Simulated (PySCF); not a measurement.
Cost against size for one kind of job: TDDFT CAM-B3LYP/def2-SVPD, vertical, gas phase, core orbitals frozen in the response in PySCF 2.14.0, density-fitted response routines; work: 8 singlets by full TDDFT, 3 Tamm–Dancoff triplets, polarisability. Hardware: one thread of an Arm Neoverse N1, shared host. Other jobs ran on the host; a repeat could differ by tens of per cent or more. Peak memory is the resident size of the whole Python process, interpreter and libraries included.

```json
{"species (SMILES)": "Cl[Si@@H](Br)C1CC1", "atoms": "12", "electrons": "90", "basis functions": "200", "SCF cycles": "10", "wall time": "?", "peak memory": "?"}
{"species (SMILES)": "C[Si@@H]1O[SiH2]C(=O)O1", "atoms": "13", "electrons": "70", "basis functions": "205", "SCF cycles": "14", "wall time": "79 s", "peak memory": "0.92 GiB"}
{"species (SMILES)": "CN[SiH2]N[SiH2]O", "atoms": "16", "electrons": "66", "basis functions": "211", "SCF cycles": "13", "wall time": "76 s", "peak memory": "0.96 GiB"}
{"species (SMILES)": "CN[Si@H](O)N[SiH3]", "atoms": "16", "electrons": "66", "basis functions": "211", "SCF cycles": "13", "wall time": "77 s", "peak memory": "0.96 GiB"}
{"species (SMILES)": "C=[C]([GeH3])C#C/C=C\\F", "atoms": "15", "electrons": "84", "basis functions": "237", "SCF cycles": "13", "wall time": "?", "peak memory": "?"}
{"species (SMILES)": "CO[C@@H]1OC[C@]1(F)Br", "atoms": "14", "electrons": "90", "basis functions": "238", "SCF cycles": "12", "wall time": "?", "peak memory": "?"}
{"species (SMILES)": "F[C@H]1CCOCOC1", "atoms": "17", "electrons": "64", "basis functions": "241", "SCF cycles": "13", "wall time": "2.0 min", "peak memory": "1.0 GiB"}
```

Question: Estimate the withheld figures.

Answer: `Cl[Si@@H](Br)C1CC1`: 80 s, 0.92 GiB; `C=[C]([GeH3])C#C/C=C\F`: 2.0 min, 1.1 GiB; `CO[C@@H]1OC[C@]1(F)Br`: 2.2 min, 1.1 GiB.
